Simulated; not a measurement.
P, 15 electrons, occupied as [Ne] 3s2 3p3 (the NIST ground configuration).

All-electron calculation, scalar-relativistic Kohn-Sham, MS2 meta-GGA, spin-polarised, spherical densities, finite nucleus; open shells are filled with parallel spins first; meta-GGA in the generalised Kohn-Sham scheme; Fermi nuclear charge, rms radius 3.1889 fm. Program: a radial shooting solver on a logarithmic mesh with Libxc functionals.

Energy parts (hartree):
total: -342.13853
kinetic: 343.20983
electron-nucleus: -815.91573
Hartree: 153.83562
exchange-correlation: -23.26825

Orbitals (lengths in bohr, moments of r in powers of bohr; r(90%) holds 90 % of the orbital's charge):
orbital	occ.	eigenvalue (hartree)	<r^2>	r(90%)
1s up	1	-76.87928	0.01441	0.185
1s down	1	-76.86752	0.01440	0.185
2s up	1	-6.52930	0.3172	0.809
2s down	1	-6.52249	0.3173	0.809
2p up	3	-4.60768	0.2948	0.809
2p down	3	-4.59193	0.2946	0.809
3s up	1	-0.57873	4.205	2.88
3s down	1	-0.44813	4.276	2.92
3p up	3	-0.24185	6.307	3.60
3p down	0	-0.13112	7.566	4.01

The highest occupied level is 3p up at -6.581 eV. The density falls to 0.001 e/bohr^3 at r = 4.19 bohr.

The run behind this took 0.1 s of wall time on one thread (processor not recorded).
